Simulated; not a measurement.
Values are calculated unless marked as measured or tabulated.
All-electron atom: neutral xenon in [Xe]. Code: a radial shooting solver on a logarithmic mesh with Libxc functionals. Model: scalar-relativistic Kohn-Sham, BP86, spin-polarised, spherical densities, finite nucleus; Fermi nuclear charge, rms radius 4.7859 fm.

Local quantities along the radius. ELF = 1/(1 + alpha^2) is the electron localisation function; alpha = (tau - tau_W)/tau_unif compares the Pauli kinetic energy density with that of the uniform gas (summed over spins). tau is taken from the large components.

r (bohr)    ELF    alpha
0.00124   0.999  0.02362
0.001654  0.999  0.02421
0.002189  0.999  0.02555
0.002919  0.999  0.02804
0.003894  0.999  0.03226
0.005193  0.998  0.03933
0.006871  0.997  0.05115
0.009165  0.995  0.07342
0.01222   0.986   0.1182
0.0163    0.955   0.2181
0.02174   0.827   0.4571
0.02877   0.526   0.9502
0.03837   0.322    1.450
0.05118   0.436    1.137
0.06826   0.691   0.6691
0.09032   0.739   0.5940
0.1205    0.492    1.017
0.1607    0.333    1.414
0.2143    0.626   0.7726
0.2858    0.759   0.5628
0.3782    0.417    1.182
0.5044    0.248    1.740
0.6727    0.734   0.6015
0.8973    0.686   0.6768
1.187     0.320    1.459
1.583     0.400    1.226
2.112     0.781   0.5296
2.817     0.763   0.5566
3.757     0.465    1.073
4.971     0.100    2.996
6.63      0.005    13.47

On this mesh the ELF has minima near r = 0.038, 0.16, 0.44, 1.4 bohr, which separate the shells, and maxima near 0.0011 (1.00), 0.079 (0.75), 0.29 (0.76), 0.78 (0.77), 2.4 (0.81).

The calculation behind this took 0.21 s (wall time) on one thread of Arm Neoverse V2. The host was shared with other jobs, which can slow a run.
